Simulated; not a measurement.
Reactions of C$_{2}$H$_{5}$GeNO, SMILES `[OH][GeH2][C]1=CN1`.

Isolated molecules relaxed with PBE0-D4/def2-TZVP; ΔE leaves out vibrations. CCSD(T)/CBS is the MP2 limit (def2-TZVPP, def2-QZVPP) plus CCSD(T) − MP2 in def2-TZVPP, frozen cores. This one scheme is used for every species, atoms too. Functionals use def2-TZVPP. B3LYP here is the variant with VWN-RPA as its local correlation; programs differ in this. Open shells (•) are unrestricted, without spin–orbit coupling. Spin–orbit coupling would lower the free atoms: a little for C, O; clearly for Ge. For Ge, Se outer-core shells are correlated without core-valence functions, so the limit isn't a true one: a few kJ/mol of doubt a bond, and 10 to 20 or more in all where bonds break to atoms. Scalar relativity is left out up to krypton. One conformer a species, not always the lowest.

```json
{"reaction": "`[OH][GeH2][C]1=CN1` + NH₃ → `NC1=CN1` + `[OH][GeH3]`", "B3LYP-D4 (eV)": "0.34", "ωB97X-V (eV)": "0.38", "CCSD(T)/CBS(def2) (eV)": "0.57"}
{"reaction": "`[OH][GeH2][C]1=CN1` → `C1=CN1` + `[OH][GeH]`", "B3LYP-D4 (eV)": "1.04", "ωB97X-V (eV)": "1.28", "CCSD(T)/CBS(def2) (eV)": "1.24"}
{"reaction": "`[OH][GeH2][C]1=CN1` + `N[SiH](O)F` → `[OH][GeH2][NH][SiH](O)F` + `C1=CN1`", "B3LYP-D4 (eV)": "-0.19", "ωB97X-V (eV)": "-0.21", "CCSD(T)/CBS(def2) (eV)": "-0.20"}
{"reaction": "`[OH][GeH2][C]1=CN1` → 2 C• + Ge• + 5 H• + N• + O•", "B3LYP-D4 (eV)": "36.49", "ωB97X-V (eV)": "36.78", "CCSD(T)/CBS(def2) (eV)": "36.70"}
{"reaction": "`[OH][GeH2][C]1=CN1` + H₂O → `[OH][GeH2][OH]` + `C1=CN1`", "B3LYP-D4 (eV)": "-0.22", "ωB97X-V (eV)": "-0.26", "CCSD(T)/CBS(def2) (eV)": "-0.17"}
{"reaction": "`[OH][GeH2][C]1=CN1` + H₂Se → `[OH][GeH2][SeH]` + `C1=CN1`", "B3LYP-D4 (eV)": "-0.52", "ωB97X-V (eV)": "-0.51", "CCSD(T)/CBS(def2) (eV)": "-0.49"}
{"reaction": "`[OH][GeH2][C]1=CN1` + `[SiH3]S` → `[OH][GeH2][SiH2]S` + `C1=CN1`", "B3LYP-D4 (eV)": "-0.01", "ωB97X-V (eV)": "0.02", "CCSD(T)/CBS(def2) (eV)": "0.03"}
{"reaction": "`[OH][GeH2][C]1=CN1` → `N=[C]1[CH2][GeH]1[OH]`", "B3LYP-D4 (eV)": "-1.33", "ωB97X-V (eV)": "-1.24", "CCSD(T)/CBS(def2) (eV)": "-1.26"}
{"reaction": "`[OH][GeH2][C]1=CN1` + `[SiH3]S` → `[SiH3]SC1=CN1` + `[OH][GeH3]`", "B3LYP-D4 (eV)": "0.36", "ωB97X-V (eV)": "0.42", "CCSD(T)/CBS(def2) (eV)": "0.47"}
{"reaction": "`[OH][GeH2][C]1=CN1` → `[GeH2]` + `OC1=CN1`", "B3LYP-D4 (eV)": "2.47", "ωB97X-V (eV)": "2.72", "CCSD(T)/CBS(def2) (eV)": "2.80"}
```

Largest T1 diagnostic: 0.016, for `[OH][GeH]`.

Wall-clock times of runs on species here (3 to 12 atoms): PBE0-D4/def2-TZVPP single point (18 runs), 0.2 to 4.4 s each on 2 to 4 threads, plus one NVIDIA H100 GPU for one of the runs; wB97X-V/def2-TZVPP single point (18 runs), 0.5 to 12 s each on 2 to 4 threads, plus one NVIDIA H100 GPU for one of the runs; MP2/def2-QZVPP single point (11 runs), 4.4 to 29 s each on 2 to 4 threads, plus one NVIDIA H100 GPU for one of the runs; PBE0-D4/def2-TZVP vibrational analysis (13 runs), 0.8 s to 2.4 min each on 2 to 4 threads. They ran on various AMD EPYC, Arm Neoverse and Intel Xeon processors (where recorded). Some hosts and some GPUs were shared with other jobs. The program was a development build.
